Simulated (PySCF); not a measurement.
Al(H)2(OiPr) (C3H9AlO), SMILES [O]([AlH2])C(C)C. Heavy atoms are numbered as in [AlH2:1][O:4][CH:5]([CH3:6])[CH3:7]. Hydrogens are named by the atom that carries them.

Geometry: PBE0-D3(BJ)/def2-SVP. The structure was generated by enumeration; whether it is a known compound was not checked. The values are those of a single conformer.

Method: B3LYP/def2-TZVP (PySCF).

ESP charges are fitted to the potential on shells at 1.4 to 2.0 van der Waals radii. Atomic charges (e), one atom of each kind:

```csv
atom,IAO,Mulliken,ESP fit,Löwdin,meta-Löwdin
Al1 (AlH2),___,0.40,0.95,0.23,0.70
H on Al1,-0.23,-0.12,-0.30,-0.12,-0.17
O4,-0.66,-0.35,-0.71,0.11,-0.63
C5 (CH),0.13,0.18,0.80,-0.40,0.17
C6 (CH3),___,-0.35,-0.63,-0.29,-0.33
H on C5,0.13,0.05,-0.06,0.14,0.10
H on C6,___,0.11,0.15,0.12,0.10
```

Question: Fill in the missing entries. (The exact figures need the calculation; the answer reports its results.)

Answer: 
- Al1 (AlH2), IAO: 0.87
- C6 (CH3), IAO: -0.41
- H on C6, IAO: 0.13
